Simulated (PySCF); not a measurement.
MP2, SCS-MP2 and SOS-MP2 from spin components

System: formaldehyde (CH₂O), singlet, at a GFN2-xTB geometry. Level: MP2/def2-SV(P) (PySCF). Sums are taken with unrounded values, so a last digit can differ.

Input for PySCF:
```python
from pyscf import gto, scf, mp

mol = gto.M(
    atom='''
O    -0.032196    0.016113    0.669787
C     0.025023   -0.012524   -0.520575
H     0.029493    0.899659   -1.140880
H     0.077933   -0.953423   -1.093972
''',
    basis='def2-sv(p)',
    charge=0,
    spin=0,
    verbose=4,
)

mf = scf.RHF(mol)
mf.kernel()

pt = mp.MP2(mf)
pt.kernel()
print('E(MP2) = %.10f' % pt.e_tot)
mf.analyze()
```

It gave an SCF energy of -113.773657 Eh, a same-spin correlation energy of -0.077970 Eh and an opposite-spin one of -0.227730 Eh.

Problem. Work out the MP2, SCS-MP2 (6/5 and 1/3) and SOS-MP2 (1.3 and 0) correlation and total energies.

Solution. MP2: -0.227730 + (-0.077970) = -0.305700 Eh, total -114.079358 Eh, as the program printed. SCS-MP2: 1.2 × (-0.227730) + (-0.077970)/3 = -0.299266 Eh, total -114.072923 Eh. SOS-MP2: 1.3 × (-0.227730) = -0.296049 Eh, total -114.069706 Eh. Opposite spins carry 74 % of the MP2 correlation; same-spin pairs are already kept apart by exchange.
